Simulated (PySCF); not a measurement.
**Mayer bond orders and bond lengths**

C6H9FOSi.
SMILES with atom numbers: `[CH2:1]=[CH:2][CH2:3][SiH2:4]/[C:5]([F:6])=[CH:7]/[CH:8]=[O:9]` (hydrogens: H10, H11 on C1; H12 on C2; H13, H14 on C3; H15, H16 on Si4; H17 on C7; H18 on C8)

Geometry (GFN2-xTB, Å), atoms numbered from 1 in this order:
```
atom  x, y, z in Å
C1     1.672    1.282   -1.103
C2     1.983    0.535   -0.059
C3     1.810   -0.946   -0.002
Si4    0.253   -1.414    1.004
C5    -1.217   -0.686    0.036
F6    -1.582   -1.425   -1.033
C7    -1.860    0.461    0.276
C8    -2.945    0.990   -0.544
O9    -3.527    2.022   -0.323
H10    1.282    0.849   -2.011
H11    1.799    2.350   -1.101
H12    2.370    0.993    0.842
H13    1.721   -1.349   -1.013
H14    2.686   -1.404    0.460
H15    0.072   -2.865    1.053
H16    0.245   -0.792    2.328
H17   -1.564    1.046    1.133
H18   -3.207    0.359   -1.414
```

Bond orders from the PBE0/pcSseg-1 density (PySCF). Geometry: GFN2-xTB, one conformer, isolated molecule.

(1) How far do the computed orders between heavy atoms stray from the drawn ones?

(2) Set the Mayer orders of the bonds between heavy atoms beside their lengths.

Results:

(1) The largest departure is 0.317, at C5–C7 (drawn double, 1.683). Drawn single, order below 0.88: Si4–C5 (0.830). Drawn double or triple, more than 0.30 short of the drawn order: C5–C7 (1.683).

(2) 
```json
{"bond": "C1–C2", "drawn as": "double", "length (Å)": "1.321", "Mayer order": "1.972"}
{"bond": "C2–C3", "drawn as": "single", "length (Å)": "1.492", "Mayer order": "1.035"}
{"bond": "C3–Si4", "drawn as": "single", "length (Å)": "1.913", "Mayer order": "0.902"}
{"bond": "Si4–C5", "drawn as": "single", "length (Å)": "1.904", "Mayer order": "0.830"}
{"bond": "C5–F6", "drawn as": "single", "length (Å)": "1.350", "Mayer order": "0.914"}
{"bond": "C5–C7", "drawn as": "double", "length (Å)": "1.337", "Mayer order": "1.683"}
{"bond": "C7–C8", "drawn as": "single", "length (Å)": "1.460", "Mayer order": "1.056"}
{"bond": "C8–O9", "drawn as": "double", "length (Å)": "1.206", "Mayer order": "1.962"}
```

Bonds between the same two heavy elements. C–C: lowest C2–C3 (1.035, 1.492 Å), highest C1–C2 (1.972, 1.321 Å). C–Si: lowest Si4–C5 (0.830, 1.904 Å), highest C3–Si4 (0.902, 1.913 Å); in 1 of the 1 pairs the longer bond (by over 0.003 Å) has the higher order (by 0.02 or more).

Task: And the bonds to hydrogen?

Result: C–H: 0.94 to 0.96 (7 bonds); H–Si: 0.95 (2 bonds).

Task: Sum the orders of all bonds at each heavy atom with more than one neighbour and set the sums beside the valence in the SMILES.

Result: C1 3.883 (drawn 4), C2 3.964 (drawn 4), C3 3.818 (drawn 4), Si4 3.634 (drawn 4), C5 3.427 (drawn 4), C7 3.682 (drawn 4), C8 3.968 (drawn 4). Orders between atoms that aren't bonded are not in these sums.

Mayer orders depend on the basis set.

The PBE0/pcSseg-1 NMR shielding run behind this (18 atoms in its input) took 86 s on one thread of Arm Neoverse N1, with a peak memory of 0.93 GiB. The host was shared with other jobs, which can slow a run.
